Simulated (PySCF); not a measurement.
imidazole (C3H4N2), SMILES c1c[nH]cn1.

Geometry: r2SCAN-D4/def2-SVP.

Two levels are set side by side: PBE/def2-TZVP (PySCF) and ωB97X/def2-TZVP (PySCF). Same geometry, gas phase. Differences are taken from unrounded values.

```
quantity                       PBE
---------------------------  -----
orbital gap (eV)              5.22
highest occupied level (eV)  -5.63
lowest empty level (eV)      -0.40
dipole moment (D)             3.69
mean polarisability (bohr³)   46.4
```

These are the PBE values. What does ωB97X give? (Estimate from the structure and the level; the computed values follow.)


```
quantity                     ωB97X  PBE minus ωB97X
---------------------------  -----  ---------------
orbital gap (eV)             11.72            -6.50
highest occupied level (eV)  -8.93             3.30
lowest empty level (eV)       2.80            -3.20
dipole moment (D)             3.86            -0.17
mean polarisability (bohr³)   44.9              1.4
```

PBE's occupied levels lie high since its potential decays too fast outside the molecule; exact exchange lowers them and widens the gap. Loosely held outer electrons make PBE densities more polarisable. Differences between two approximate levels are no errors against the true value.

Rough cost on one machine, each run with all the roots and properties that it gave: ωB97X against PBE within a factor of 2.
